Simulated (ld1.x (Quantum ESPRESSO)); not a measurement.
Transferability test, RRKJ potential for carbon (C)

carbon (C), norm-conserving RRKJ (Kleinman–Bylander form), made with ld1.x (Quantum ESPRESSO) 7.5 (LDA (PZ), scalar-relativistic). Core [He], reference 2s2 2p2. Waves: 2s (bound): rc 1.20 bohr; 2p (bound): rc 2.45 bohr; 3d channel at 0.35 Ry: rc 2.25 bohr. Local part: all-electron potential smoothed inside 2.00 bohr (lloc = -2). Core correction: none. rho0 = 0.02.

Energies are relative to the spin-unpolarised reference configuration 2s2 2p2; without spin polarisation the order of configurations can differ from experiment. Spin-polarised rows fill each open shell by Hund’s rule, majority spin first. The frozen-core shift is the all-electron ΔE with the core orbitals held at their reference shape minus the fully relaxed ΔE.

```csv
valence configuration,charge,ΔE all-electron (eV),error AE − PS (meV),frozen-core shift (meV)
2s2 2p1,+1,10.988,+92,+0.3
2s2 2p0,+2,35.247,+810,+4.0
2s1 2p0,+3,83.217,+1654,+23
2s2 2p2.3,-0.3,-1.199,+1.2,0.0
2s1 2p2,+1,19.482,-84,+1.0
2s2 2p1.5,+0.5,4.029,+13,0.0
2s0 2p4,0,16.517,-38,+1.9
2s2 2p2 (spin-polarised),0,-1.128,+45,+1.6
2s2 2p1 (spin-polarised),+1,10.591,+99,+1.0
```

Levels in the configuration 2s2 2p2 (spin-polarised):

```
  level  all-electron (eV)  pseudo (eV)
  2s up            -14.419      -14.498
  2p up             -6.142       -6.189
2s down            -11.948      -11.831
```

Timing: the run behind this took 1.7 s (wall time) on one thread (processor not recorded).
